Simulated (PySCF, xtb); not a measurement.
C5H12Si, SMILES C[C@H]1CC[Si@@H]1C.

GFN2-xTB run with xtb 6.7.1 at its own geometry gives an orbital gap of 4.93 eV and a dipole moment of 0.75 D.

Geometry: PBE0-D3(BJ)/def2-SVP. The structure was generated by enumeration; whether it is a known compound was not checked.

What does PBE0/def2-TZVP (PySCF) give? (An estimate is asked for; the answer gives what the named calculation found.)

gap 8.20 eV (levels -7.31 and 0.89 eV), dipole 0.72 D.
